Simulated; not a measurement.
Computed with an electronic-structure code on PBE0-D4/def2-TZVP structures; ΔE is electronic, products minus reactants. CCSD(T)/CBS is the MP2 limit (def2-TZVPP, def2-QZVPP) plus CCSD(T) − MP2 in def2-TZVPP, frozen cores. Functionals use def2-TZVPP. For Se outer-core shells are correlated without core-valence functions, which leaves a few kJ/mol of doubt a bond. Scalar relativity is left out up to krypton. One conformer a species, not always the lowest.

Consider the substitution at a C–Se bond: `C#C[Se]C` + `OCF` → `C#COCF` + `C[SeH]`.

| species | CAM-B3LYP energy (Eh) |
| --- | --- |
| `C#C[Se]C` | -2518.29573 |
| `OCF` | -215.00060 |
| `C#COCF` | -291.09626 |
| `C[SeH]` | -2442.17420 |

Task: Work out ΔE.

Result: ΔE = (-291.09626) + (-2442.17420) − (-2518.29573) − (-215.00060) = 0.02587 Eh = +67.9 kJ/mol. CCSD(T)/CBS gives +84.2 kJ/mol.

Largest T1 diagnostic among the species: 0.013.

At CCSD(T), def2-SVP lies −22.7 kJ/mol from the extrapolated value and def2-TZVPP −1.8 kJ/mol. From BLYP to BHLYP (50 % exact exchange), in def2-TZVPP and without D4, ΔE moves by −3.0 kJ/mol. Leaving LDA and LC-ωPBE aside and taking each functional with its dispersion term where it has one, the values, not all of them listed here, spread over 9.5 kJ/mol, from CAM-B3LYP-D4 to PBE-QIDH. LDA lies −9.9 kJ/mol from PBE without D4.

Wall times of runs on species here (6 to 8 atoms): PBE0-D4/def2-TZVPP single point (4 runs), 0.9 to 3.5 s each; CCSD(T)/def2-SVP single point (4 runs), 0.6 to 6 s each; MP2/def2-QZVPP single point (4 runs), 4.3 to 25 s each; PBE0-D4/def2-TZVP vibrational analysis (4 runs), 24 s to 2.3 min each. They ran on 2 threads of Arm Neoverse V1 or Arm Neoverse V2 (where recorded). Some hosts were shared, and the program was a development build.
